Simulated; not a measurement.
B IV, 2 electrons, occupied as 2s2 (not the ground configuration). All-electron calculation, Dirac Kohn-Sham, PBE, spin-unpolarised, spherical densities, finite nucleus; Fermi nuclear charge, rms radius 2.406 fm. Program: a radial shooting solver on a logarithmic mesh with Libxc functionals.

Normalised radial functions P(r) = r R(r) (large component), r in bohr:

r	2s1/2
0.02628	0.1724
0.03184	0.2029
0.03858	0.2371
0.04674	0.2749
0.05664	0.3156
0.06862	0.3577
0.08315	0.3990
0.1007	0.4362
0.1221	0.4642
0.1479	0.4768
0.1792	0.4661
0.2154	0.4257
0.261	0.3440
0.3163	0.2153
0.3832	0.0383
0.4643	-0.1800
0.5626	-0.4218
0.6817	-0.6588
0.826	-0.8468
1.001	-0.9461
1.213	-0.9290
1.469	-0.7993
1.78	-0.5971
2.157	-0.3818
2.614	-0.2037
3.167	-0.0873
3.838	-0.0289

2s1/2: eigenvalue -59.943 eV, 1 radial node at r = 0.397 bohr, <r> = 1.25 bohr, 90 % of the charge inside 1.92 bohr.

Run time: the run behind this needed 0.02 s of wall time on one thread (processor not recorded).
